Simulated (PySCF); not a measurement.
H$_{3}$Si$_{2}$, charge +1, singlet, at a GFN2-xTB geometry (a state made from the parent by changing its charge), atoms displaced at random by about 0.03 Å a coordinate; PBE0/STO-3G, gradient by finite differences run with PySCF.

The PySCF input:
```python
from pyscf import gto, scf, dft

mol = gto.Mole()
mol.atom = '''
    Si    1.386954   -0.021938   -0.009809
    Si   -1.034233    0.035982   -0.008758
    H    -1.468076    1.450457   -0.253429
    H    -1.419395   -0.506718    1.323425
    H    -1.490679   -0.860556   -1.078939
'''
mol.basis = 'sto-3g'
mol.charge = 1
mol.spin = 0
mol.verbose = 4
mol.build()

mf = dft.RKS(mol)
mf.xc = 'pbe0'
mf.conv_tol = 1e-11
mf.kernel()
scan, done = mf.as_scanner(), []
scan.scf_summary = {}
def energy(d):
    c = mol.atom_coords()
    c[2, 0] += d
    e = scan(mol.set_geom_(c, unit='Bohr', inplace=False))
    done.append(scan.converged)
    return e
h = 0.05
fd = (energy(h) - energy(-h)) / (2 * h)
print('dE/dx =', fd)
```

The log (banner, timings and long lists left out):

```
PySCF version 2.14.0

[INPUT] verbose = 4
[INPUT] num. atoms = 5
[INPUT] num. electrons = 30
[INPUT] charge = 1
[INPUT] spin (= nelec alpha-beta = 2S) = 0
[INPUT] symmetry False subgroup None
[INPUT] Mole.unit = angstrom
[INPUT] Symbol           X                Y                Z      unit          X                Y                Z       unit  Magmom
[INPUT]  1 Si     1.386954000000  -0.021938000000  -0.009809000000 AA    2.620963207370  -0.041456811721  -0.018536323556 Bohr   0.0
[INPUT]  2 Si    -1.034233000000   0.035982000000  -0.008758000000 AA   -1.954417118987   0.067996125414  -0.016550221399 Bohr   0.0
[INPUT]  3 H     -1.468076000000   1.450457000000  -0.253429000000 AA   -2.774261570047   2.740966485458  -0.478911402022 Bohr   0.0
[INPUT]  4 H     -1.419395000000  -0.506718000000   1.323425000000 AA   -2.682267812577  -0.957558242387   2.500910796403 Bohr   0.0
[INPUT]  5 H     -1.490679000000  -0.860556000000  -1.078939000000 AA   -2.816975049641  -1.626215154851  -2.038899215112 Bohr   0.0

nuclear repulsion = 65.4124204319836
number of shells = 13
number of NR pGTOs = 63
number of NR cGTOs = 21
basis = sto-3g
ecp = {}

******** <class 'pyscf.dft.rks.RKS'> ********
method = RKS
initial guess = minao
damping factor = 0
level_shift factor = 0
DIIS = <class 'pyscf.scf.diis.CDIIS'>
diis_start_cycle = 1
diis_space = 8
diis_damp = 0
SCF conv_tol = 1e-11
SCF conv_tol_grad = None
SCF max_cycles = 50
direct_scf = True
direct_scf_tol = 1e-13
XC library pyscf.dft.libxc version 7.1.2
    S. Lehtola, C. Steigemann, M. J. T. Oliveira, and M. A. L. Marques,  SoftwareX 7, 1–5 (2018)
XC functionals = pbe0
    C. Adamo and V. Barone,  J. Chem. Phys. 110, 6158 (1999)
    M. Ernzerhof and G. E. Scuseria,  J. Chem. Phys. 110, 5029 (1999)
radial grids:
    Treutler-Ahlrichs [JCP 102, 346 (1995); DOI:10.1063/1.469408] (M4) radial grids

becke partition: Becke, JCP 88, 2547 (1988); DOI:10.1063/1.454033
pruning grids: <function nwchem_prune>
grids dens level: 3
symmetrized grids: False
atomic radii adjust function: <function treutler_atomic_radii_adjust>
small_rho_cutoff = 0
Set gradient conv threshold to 3.16228e-06
Initial guess from minao.
tot grids = 67784
init E= -573.141285293362
  HOMO = -0.191781793079935  LUMO = -0.0556934474970168  gap/eV = 3.70315
cycle= 1 E= -573.491742215879  delta_E= -0.35  |g|= 0.219  |ddm|= 2.47
  HOMO = -0.443553630931012  LUMO = -0.333125330648859  gap/eV = 3.00491
cycle= 2 E= -573.500826196545  delta_E= -0.00908  |g|= 0.186  |ddm|= 1.06
  HOMO = -0.413343544979605  LUMO = -0.269018761368046  gap/eV = 3.92728
cycle= 3 E= -573.525002386921  delta_E= -0.0242  |g|= 0.0276  |ddm|= 0.52
  HOMO = -0.412070539107703  LUMO = -0.270092515458536  gap/eV = 3.86342
cycle= 4 E= -573.525380897325  delta_E= -0.000379  |g|= 0.00813  |ddm|= 0.0727
  HOMO = -0.413514057836022  LUMO = -0.270832646762753  gap/eV = 3.88256
cycle= 5 E= -573.525410284012  delta_E= -2.94e-05  |g|= 0.000317  |ddm|= 0.0155
  HOMO = -0.413423655694629  LUMO = -0.270746524691255  gap/eV = 3.88244
cycle= 6 E= -573.525410463826  delta_E= -1.8e-07  |g|= 4.08e-05  |ddm|= 0.0016
  HOMO = -0.413426210615325  LUMO = -0.270760547994222  gap/eV = 3.88213
cycle= 7 E= -573.525410465843  delta_E= -2.02e-09  |g|= 7.37e-06  |ddm|= 0.000202
  HOMO = -0.413426305501297  LUMO = -0.270760370456173  gap/eV = 3.88214
cycle= 8 E= -573.525410465879  delta_E= -3.59e-11  |g|= 1.07e-06  |ddm|= 2.11e-05
  HOMO = -0.413426265178716  LUMO = -0.270760079381751  gap/eV = 3.88214
cycle= 9 E= -573.525410465881  delta_E= -2.05e-12  |g|= 1.76e-07  |ddm|= 4.76e-06
  HOMO = -0.413426262444859  LUMO = -0.270760063908056  gap/eV = 3.88215
Extra cycle  E= -573.525410465881  delta_E= 3.41e-13  |g|= 5.78e-08  |ddm|= 1.12e-06
converged SCF energy = -573.525410465881
Create scanner for <class 'pyscf.dft.rks.RKS'>

WARN: Mole.unit (angstrom) is changed to Bohr

New geometry
   1 Si     1.386954000000  -0.021938000000  -0.009809000000 AA    2.620963207370  -0.041456811721  -0.018536323556 Bohr
   2 Si    -1.034233000000   0.035982000000  -0.008758000000 AA   -1.954417118987   0.067996125414  -0.016550221399 Bohr
   3 H     -1.441617139454   1.450457000000  -0.253429000000 AA   -2.724261570047   2.740966485458  -0.478911402022 Bohr
   4 H     -1.419395000000  -0.506718000000   1.323425000000 AA   -2.682267812577  -0.957558242387   2.500910796403 Bohr
   5 H     -1.490679000000  -0.860556000000  -1.078939000000 AA   -2.816975049641  -1.626215154851  -2.038899215112 Bohr

******** <class 'pyscf.scf.hf.RKS_Scanner'> ********
method = RKS_Scanner
initial guess = minao
damping factor = 0
level_shift factor = 0
DIIS = <class 'pyscf.scf.diis.CDIIS'>
diis_start_cycle = 1
diis_space = 8
diis_damp = 0
SCF conv_tol = 1e-11
SCF conv_tol_grad = None
SCF max_cycles = 50
direct_scf = True
direct_scf_tol = 1e-13
XC library pyscf.dft.libxc version 7.1.2
    S. Lehtola, C. Steigemann, M. J. T. Oliveira, and M. A. L. Marques,  SoftwareX 7, 1–5 (2018)
XC functionals = pbe0
    C. Adamo and V. Barone,  J. Chem. Phys. 110, 6158 (1999)
    M. Ernzerhof and G. E. Scuseria,  J. Chem. Phys. 110, 5029 (1999)
radial grids:
    Treutler-Ahlrichs [JCP 102, 346 (1995); DOI:10.1063/1.469408] (M4) radial grids

becke partition: Becke, JCP 88, 2547 (1988); DOI:10.1063/1.454033
pruning grids: <function nwchem_prune>
grids dens level: 3
symmetrized grids: False
atomic radii adjust function: <function treutler_atomic_radii_adjust>
small_rho_cutoff = 0
Set gradient conv threshold to 3.16228e-06
tot grids = 67784
init E= -573.527676542464
  HOMO = -0.411969179875568  LUMO = -0.269889532119484  gap/eV = 3.86618
cycle= 1 E= -573.525733430196  delta_E= 0.00194  |g|= 0.00241  |ddm|= 0.0181
  HOMO = -0.412614342750881  LUMO = -0.26976676679022  gap/eV = 3.88708
cycle= 2 E= -573.525735064836  delta_E= -1.63e-06  |g|= 0.00202  |ddm|= 0.0111
  HOMO = -0.4127843322905  LUMO = -0.270285194356422  gap/eV = 3.87760
cycle= 3 E= -573.525737382437  delta_E= -2.32e-06  |g|= 0.000149  |ddm|= 0.00495
  HOMO = -0.412805961335702  LUMO = -0.270301845317961  gap/eV = 3.87773
cycle= 4 E= -573.525737398023  delta_E= -1.56e-08  |g|= 3.57e-05  |ddm|= 0.000455
  HOMO = -0.412800667935476  LUMO = -0.270296772363871  gap/eV = 3.87773
cycle= 5 E= -573.52573740001  delta_E= -1.99e-09  |g|= 7.31e-06  |ddm|= 0.000213
  HOMO = -0.412801288324381  LUMO = -0.270297247048366  gap/eV = 3.87773
cycle= 6 E= -573.525737400155  delta_E= -1.45e-10  |g|= 1.19e-06  |ddm|= 6.91e-05
  HOMO = -0.412801004122242  LUMO = -0.270296847735342  gap/eV = 3.87774
cycle= 7 E= -573.525737400157  delta_E= -2.39e-12  |g|= 3.31e-07  |ddm|= 9.43e-06
  HOMO = -0.412801103127439  LUMO = -0.27029702556007  gap/eV = 3.87773
Extra cycle  E= -573.525737400157  delta_E= -5.68e-13  |g|= 1.77e-07  |ddm|= 1.55e-06
converged SCF energy = -573.525737400157

WARN: Mole.unit (angstrom) is changed to Bohr

New geometry
   1 Si     1.386954000000  -0.021938000000  -0.009809000000 AA    2.620963207370  -0.041456811721  -0.018536323556 Bohr
   2 Si    -1.034233000000   0.035982000000  -0.008758000000 AA   -1.954417118987   0.067996125414  -0.016550221399 Bohr
   3 H     -1.494534860546   1.450457000000  -0.253429000000 AA   -2.824261570047   2.740966485458  -0.478911402022 Bohr
   4 H     -1.419395000000  -0.506718000000   1.323425000000 AA   -2.682267812577  -0.957558242387   2.500910796403 Bohr
   5 H     -1.490679000000  -0.860556000000  -1.078939000000 AA   -2.816975049641  -1.626215154851  -2.038899215112 Bohr

******** <class 'pyscf.scf.hf.RKS_Scanner'> ********
method = RKS_Scanner
initial guess = minao
damping factor = 0
level_shift factor = 0
DIIS = <class 'pyscf.scf.diis.CDIIS'>
diis_start_cycle = 1
diis_space = 8
diis_damp = 0
SCF conv_tol = 1e-11
SCF conv_tol_grad = None
SCF max_cycles = 50
direct_scf = True
direct_scf_tol = 1e-13
XC library pyscf.dft.libxc version 7.1.2
    S. Lehtola, C. Steigemann, M. J. T. Oliveira, and M. A. L. Marques,  SoftwareX 7, 1–5 (2018)
XC functionals = pbe0
    C. Adamo and V. Barone,  J. Chem. Phys. 110, 6158 (1999)
    M. Ernzerhof and G. E. Scuseria,  J. Chem. Phys. 110, 5029 (1999)
radial grids:
    Treutler-Ahlrichs [JCP 102, 346 (1995); DOI:10.1063/1.469408] (M4) radial grids

becke partition: Becke, JCP 88, 2547 (1988); DOI:10.1063/1.454033
pruning grids: <function nwchem_prune>
grids dens level: 3
symmetrized grids: False
atomic radii adjust function: <function treutler_atomic_radii_adjust>
small_rho_cutoff = 0
Set gradient conv threshold to 3.16228e-06
tot grids = 67784
init E= -573.520956713861
  HOMO = -0.415784848083425  LUMO = -0.272125403493741  gap/eV = 3.90917
cycle= 1 E= -573.524963357501  delta_E= -0.00401  |g|= 0.00499  |ddm|= 0.0363
  HOMO = -0.41440739783258  LUMO = -0.27230327450125  gap/eV = 3.86685
cycle= 2 E= -573.524970086296  delta_E= -6.73e-06  |g|= 0.00421  |ddm|= 0.0231
  HOMO = -0.414055537635133  LUMO = -0.271231781732546  gap/eV = 3.88643
cycle= 3 E= -573.524980156021  delta_E= -1.01e-05  |g|= 0.000301  |ddm|= 0.0103
  HOMO = -0.414014427471531  LUMO = -0.271202770532027  gap/eV = 3.88610
cycle= 4 E= -573.524980219577  delta_E= -6.36e-08  |g|= 7.35e-05  |ddm|= 0.000919
  HOMO = -0.414025372514555  LUMO = -0.271212698403472  gap/eV = 3.88613
cycle= 5 E= -573.524980227545  delta_E= -7.97e-09  |g|= 1.49e-05  |ddm|= 0.000421
  HOMO = -0.41402365131642  LUMO = -0.271211066869715  gap/eV = 3.88613
cycle= 6 E= -573.524980228138  delta_E= -5.93e-10  |g|= 2.78e-06  |ddm|= 0.000138
  HOMO = -0.414024413190451  LUMO = -0.271212194998878  gap/eV = 3.88612
cycle= 7 E= -573.524980228151  delta_E= -1.25e-11  |g|= 7.32e-07  |ddm|= 2.01e-05
  HOMO = -0.414024235465309  LUMO = -0.271211886073002  gap/eV = 3.88612
cycle= 8 E= -573.524980228152  delta_E= -1.36e-12  |g|= 8.21e-08  |ddm|= 3.91e-06
  HOMO = -0.41402425879729  LUMO = -0.271211926162138  gap/eV = 3.88612
Extra cycle  E= -573.524980228152  delta_E= 2.27e-13  |g|= 4.26e-08  |ddm|= 3.59e-07
converged SCF energy = -573.524980228152
dE/dx = -0.007571720058194842
```
